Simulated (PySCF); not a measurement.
An unknown gives this computed stick spectrum. The calculation used TDDFT CAM-B3LYP/def2-SVPD, vertical, gas phase, core orbitals frozen in the response (PySCF). Geometries: PBE0-D3(BJ)/def2-SVP, one conformer each. Atoms past krypton carry core potentials; spin–orbit coupling is left out.

```tsv
state	λ (nm)	f
S1	256.7	0.073
S2	219.2	0.0002
S3	210.4	0.027
S4	208.9	0.0004
S5	206.7	0.021
S6	188.3	0.0042
S7	184.4	0.322
S8	181.3	0.117
S9	177.5	0.016
S10	169.8	0.020
```

Question: Which structure fits?
A. `C=C[P@](=O)(O)C#CC`
B. `COc1ocpc1C`
C. `C=COC(F)(F)F`
D. `[H][Sn]([CH3])([CH3])[O]C(C)C`
E. `C=C(C)[SiH2]P[SiH2]C`

Answer: B. Its S1, at 4.83 eV, is the lowest among the candidates; the nearest of the others has S1 at 5.74 eV. S1 is HOMO→LUMO (96%). Löwdin shares by element: HOMO carbon 58% or more, oxygen 15% or more (atoms not listed hold the other 27%); LUMO phosphorus 41%, carbon 37% or more, oxygen 12% or more. At the same level the other candidates give, for their lowest levels:
- `C=COC(F)(F)F`: 169 nm (f 0.135); 169 nm (f 0.191); 153 nm (f 0.010); 145 nm (f 0.001); 137 nm (f 0.002); T1 4.37 eV; HOMO -9.22, LUMO 1.00 eV
- `C=C(C)[SiH2]P[SiH2]C`: 200 nm (f 0.007); 192 nm (f 0.072); 188 nm (f 0.024); 185 nm (f 0.015); 184 nm (f 0.027); T1 4.17 eV; HOMO -8.40, LUMO 0.85 eV
- `C=C[P@](=O)(O)C#CC`: 216 nm (f 0.001); 205 nm (f 0.016); 203 nm (f 0.000); 196 nm (f 0.002); 181 nm (f 0.094); T1 4.22 eV; HOMO -9.27, LUMO 0.01 eV
- `[H][Sn]([CH3])([CH3])[O]C(C)C`: 196 nm (f 0.009); 179 nm (f 0.079); 175 nm (f 0.087); 173 nm (f 0.082); 171 nm (f 0.056); T1 5.89 eV; HOMO -8.51, LUMO 0.81 eV

The values belong to the conformer `[CH3:1][O:2][c:3]1[o:4][cH:5][p:6][c:7]1[CH3:8]`: C1–O2–C3–O4 -8°.
Triplets come from the Tamm–Dancoff approximation.

Run times: 5 timed runs behind this (TDDFT CAM-B3LYP/def2-SVPD; inputs of 10 to 21 atoms) took 42 s to 18 min of wall time each (median 1.7 min), on one thread of various Arm Neoverse and Intel Xeon processors (where recorded). Some hosts were shared with other jobs, which can slow a run.
